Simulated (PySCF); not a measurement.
Work out the structure from these simulated measurements.

Elements present: C, H, N and Si. Monoisotopic mass: 105.0430 u.

| Property | Result |
| --- | --- |
| NMR, other nuclei | isotropic shieldings of nuclei other than C and H, by class: 273 (1 N), 399 (1 Si), 402 (1 Si) ppm [GIAO PBE0/pcSseg-1] |
| Rotational structure | rotational constants A, B, C: 3.825, 1.745, 1.575 GHz [GFN2-xTB] |
| 13C NMR | chemical shifts (computed TMS as zero) by class: -5.3 (2 C) ppm [GIAO PBE0/pcSseg-1] |
| 1H NMR | chemical shifts (computed TMS as zero) by class: 4.99 (2 H), 4.15 (1 H), 0.24 (6 H), -0.32 (2 H) ppm [GIAO PBE0/pcSseg-1] |
| UV, strongest line | among the 8 lowest singlet transitions: S6/S7 at 7.75 eV (160 nm, f = 0.116 summed over these states) [TDDFT CAM-B3LYP/def2-SVPD] |
| Polarisability | 89.0 au [CAM-B3LYP/def2-SVPD] |

Gas-phase values; electronic properties from PySCF, density fitting. Levels stand in brackets. One conformer (not necessarily the lowest) at the GFN2-xTB geometry, without solvent, vibrations or thermal averaging. Each NMR value is the plain mean over a class of atoms that symmetry, rotation or inversion makes alike.

Problem. Which formula fits the mass and the elements?

Solution. C2H11NSi2 (calculated 105.0430). No other formula that holds each of these elements comes within 0.0003 u with a fitting electron parity and a possible valence count.

Problem. Propose a structure and show how it fits.

Solution. Numbering: `[CH3:1][SiH:2]([CH3:3])[SiH2:4][NH2:5]`. Its formula, C2H11NSi2, gives 0 degrees of unsaturation, so no ring and no π bond. 2 carbons fall into 1 class: Si-methyl carbon [C1/C3] (-5.3 ppm, 2 C). Hydrogen classes from least to most shielded: 2 H on an SiH2 silicon, Si4 (4.99 ppm), 1 H on an SiH silicon, Si2 (4.15 ppm), 6 H on 2 Si-methyl carbons, C1/C3 (0.24 ppm), 2 H on a silicon-bound nitrogen, N5 (-0.32 ppm). The other shieldings belong to: 273 ppm, silicon-bound nitrogen [N5]; 399 ppm, SiH silicon [Si2]; 402 ppm, SiH2 silicon [Si4]. By its constants the optimised geometry is an asymmetric top. Structure: `C[SiH](C)[SiH2]N`. Computed isomers that give other values at the same levels: `CC[SiH2]N[SiH3]` (13C chemical shifts (computed TMS as zero) by class: 9.1 (1 C), 9.0 (1 C) ppm); `CN[SiH2][SiH2]C` (13C chemical shifts (computed TMS as zero) by class: 35.9 (1 C), -10.0 (1 C) ppm); `C[Si@@H](N)C[SiH3]` (13C chemical shifts (computed TMS as zero) by class: 0.6 (1 C), -6.8 (1 C) ppm). The assignments are read from this structure; whether some other isomer fits the data as well wasn't checked.

Conformer computed: `[CH3:1][SiH:2]([CH3:3])[SiH2:4][NH2:5]`: C1–Si2–Si4–N5 64°, H–N5–Si4–Si2 -172°, H–N5–Si4–Si2 51°.

Wall-clock times with 16 atoms in the input: PBE0/pcSseg-1 NMR shielding (4 runs), 26 to 50 s each; TDDFT CAM-B3LYP/def2-SVPD, 72 s. They ran on one thread of AMD EPYC or Intel Xeon at 2.7 GHz. The times give a sense of scale, and aren't a controlled comparison. The hosts were shared, so the times are rough.
